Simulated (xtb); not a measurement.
xtb input:

```bash
xtb mol.xyz --gfn 2 --sp --chrg -1 --uhf 0
```
mol.xyz:
```
17

C      3.11326571     0.14954287    -0.08124591
C      1.78748662    -0.42601301     0.41762549
C      0.56009803     0.23708908    -0.20525635
C     -0.77908281    -0.31435423     0.27151064
C     -2.03191807     0.37024336    -0.37131236
O     -3.19506019    -0.10216955     0.03684895
H      3.20417429     0.03554581    -1.16536467
H      3.97605337    -0.34183615     0.37951201
H      3.18138251     1.21880918     0.13921465
H      1.73579525    -0.32707519     1.50780067
H      1.75842817    -1.50209168     0.21231375
H      0.62019035     0.13877398    -1.29726365
H      0.59753031     1.31519760    -0.00022533
H     -0.86930234    -0.20557939     1.35979613
H     -0.84652172    -1.38826372     0.05585521
H     -1.83666055     0.28974363    -1.49612697
H     -1.85968495     1.48508394    -0.17823249
```

Q: Which total energy does the run end on?

A: -20.53359 Eh (GFN2-xTB).

It need not be the lowest isomer of its formula. Whether it binds its extra electron was not tested at this geometry.
